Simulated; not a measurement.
Values are calculated unless marked as measured or tabulated.
Sb, 51 electrons, occupied as [Kr] 4d10 5s1 5p3 6s1 (not the ground configuration).

Code: a radial shooting solver on a logarithmic mesh with Libxc functionals. Model: Dirac Kohn-Sham, LDA (Slater exchange, Perdew-Wang correlation), spin-unpolarised, spherical densities, finite nucleus; open shells fill j = l - 1/2 first; Fermi nuclear charge, rms radius 4.6802 fm.

Energy parts (hartree):
| part | energy |
|---|---|
| total | -6477.34674 |
| kinetic | 6832.92829 |
| electron-nucleus | -15724.75464 |
| Hartree | 2579.31408 |
| exchange-correlation | -164.83447 |

Orbitals (lengths in bohr, moments of r in powers of bohr; r(max) is where P^2 peaks):
orbital,occ.,eigenvalue (hartree),r(max),small-component weight
1s1/2,2,-1111.790,0.01836,3.51e-02
2s1/2,2,-169.3302,0.1039,7.45e-03
2p1/2,2,-158.5198,0.07984,7.48e-03
2p3/2,4,-149.2789,0.08446,7.13e-03
3s1/2,2,-33.33508,0.3005,2.17e-03
3p1/2,2,-28.90750,0.2867,2.12e-03
3p3/2,4,-27.20284,0.2971,2.02e-03
3d3/2,4,-19.35131,0.2423,1.91e-03
3d5/2,6,-18.99663,0.2453,1.88e-03
4s1/2,2,-5.64412,0.7225,6.03e-04
4p1/2,2,-4.14376,0.7451,5.42e-04
4p3/2,4,-3.82473,0.7700,5.11e-04
4d3/2,4,-1.44859,0.8412,3.66e-04
4d5/2,6,-1.40235,0.8507,3.58e-04
5s1/2,1,-0.62894,1.857,9.48e-05
5p1/2,2,-0.32617,2.168,6.38e-05
5p3/2,1,-0.29796,2.258,5.88e-05
5d3/2,0,-0.02077,5.173,8.69e-06
5d5/2,0,-0.02016,5.280,8.43e-06
6s1/2,1,-0.07111,5.582,1.11e-05
6p1/2,0,-0.02973,7.455,6.34e-06
6p3/2,0,-0.02746,7.704,6.06e-06
7s1/2,0,-0.00325,14.64,2.15e-06

The highest occupied level is 6s1/2 at -1.935 eV. The electron density at the nucleus is 2.08e+05 e/bohr^3.

The run behind this took 0.18 s (wall time) on one thread (processor not recorded).
